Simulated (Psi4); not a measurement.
C3H7 (SMILES C[CH-]C), charge -1, singlet, at a GFN2-xTB geometry (a gas-phase anion, which may not be bound at this level).

The Psi4 input:
```
memory 2 GB

molecule mol {
-1 1
  C    -0.107805    0.000543    0.680041
  C    -0.021906    1.233441   -0.218470
  C    -0.006462   -1.234393   -0.214053
  H     0.843090    0.007604    1.300384
  H     0.012964    2.153589    0.381103
  H     0.039908   -2.151880    0.388809
  H     0.857628    1.285900   -0.921854
  H    -0.913313    1.303024   -0.860491
  H    -0.896914   -1.317425   -0.855800
  H     0.873675   -1.278357   -0.917264
}

set basis 6-31g**
set reference rks
set scf_type pk
set puream true
set d_convergence 1e-8
set dft_radial_points 99
set dft_spherical_points 590

energy('cam-b3lyp')
print_variables()
```

Problem. What does this run give for the number of basis functions, total energy, nuclear repulsion energy?

Solution. 
- number of basis functions: 77
- total energy: -236.707201 Ry
- nuclear repulsion energy: 75.0890 Eh

A gas-phase anion may not be bound at this level; its values then depend on the basis.
